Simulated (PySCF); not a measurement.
Species: C2H10O2SSi2.
InChI=1S/C2H10O2SSi2/c5-2-1-3-7-4-6/h5H,1-2,7H2,6H3

Theory: PySCF, TDDFT PBE0/def2-SVPD, vertical, gas phase, core orbitals frozen in the response. Geometry: GFN2-xTB, one conformer, isolated molecule.

Computed singlets with f of 0.002 or more:

```json
{"state": "S1", "ν̃ (cm⁻¹)": "45760", "f": "0.0067"}
{"state": "S2", "ν̃ (cm⁻¹)": "48240", "f": "0.019"}
{"state": "S3", "ν̃ (cm⁻¹)": "49720", "f": "0.031"}
{"state": "S4", "ν̃ (cm⁻¹)": "53990", "f": "0.0077"}
{"state": "S5", "ν̃ (cm⁻¹)": "54910", "f": "0.012"}
{"state": "S7", "ν̃ (cm⁻¹)": "56720", "f": "0.0093"}
```

Give A, τ, |μ| and ∫σ dE for each state.

For one non-degenerate pair of states in vacuum, A = 0.6670 f ν̃² s⁻¹ with ν̃ in cm⁻¹, τ = 1/A, |μ|² = 3f / (2ΔE) in atomic units, and the integrated cross-section is ∫σ dE = 109.76 f Mb·eV.

| state | A (s⁻¹) | τ | \|μ\| (D) | ∫σ dE (Mb·eV) |
| --- | --- | --- | --- | --- |
| S1 | 9.4×10⁶ | 110 ns | 0.56 | 0.74 |
| S2 | 2.9×10⁷ | 34 ns | 0.91 | 2.1 |
| S3 | 5.2×10⁷ | 19 ns | 1.16 | 3.4 |
| S4 | 1.5×10⁷ | 67 ns | 0.55 | 0.84 |
| S5 | 2.4×10⁷ | 42 ns | 0.68 | 1.3 |
| S7 | 2.0×10⁷ | 50 ns | 0.59 | 1 |

Leading configurations: S1 H→L+1 (40%); S2 H→L (75%); S3 H→L+2 (64%); S4 H→L+3 (28%); S5 H→L+4 (45%); S7 H-1→L (77%) (H = HOMO, L = LUMO).

The rates are for emission to S0 at the absorption energy, with no other channel.

Which computed singlets stay under f = 0.002?

S6 (7.01 eV, f 0.0016) and S8 (7.14 eV, f 0.0004).

What is the integrated cross-section of all computed states together?

Σf = 0.088 over S1 to S8, so 109.76 × Σf ≈ 9.63 Mb·eV.

How much energy does a mole of photons resonant with S3 carry?

6.165 eV × 96.485 = 595 kJ/mol (142 kcal/mol).

Time: 1.9 min of wall time (grids of density and orbitals included); peak memory 0.96 GiB. Hardware: one thread, Arm Neoverse N1 (aarch64), shared host with 64 logical CPUs at a one-minute load of 60.
